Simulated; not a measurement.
N0.5+, 6.5 electrons, occupied as [He] 2s2 2p(up 1.75, down 0.75) (fractional occupations, a model configuration).

Method: non-relativistic Kohn-Sham, PBE, spin-polarised, spherical densities, point nucleus; computed with a radial shooting solver on a logarithmic mesh with Libxc functionals.

Energy parts (eV):
| part | energy |
|---|---|
| total | -1476.169 |
| kinetic | 1471.947 |
| electron-nucleus | -3430.793 |
| Hartree | 656.927 |
| exchange-correlation | -174.250 |

Orbitals (lengths in bohr, moments of r in powers of bohr):
orbital  occ.  eigenvalue (eV)   <1/r>
1s up       1        -392.4025   6.630
1s down     1        -391.8269   6.636
2s up       1         -25.8112   1.137
2s down     1         -24.1526   1.121
2p up    1.75         -14.1367   1.002
2p down  0.75         -12.5557  0.9785

The highest occupied level is 2p down at -12.556 eV. Virial ratio -V/T = 2.00287. The electron density at the nucleus is 207.8 e/bohr^3. Summed over all electrons, <r^2> = 10.10 bohr^2, which gives a Langevin (diamagnetic) susceptibility term of -8 x 10^-6 cm^3/mol. Spin moment in Bohr magnetons: 1.

Timing: the run behind this took 0.1 s of wall time on one thread (processor not recorded).
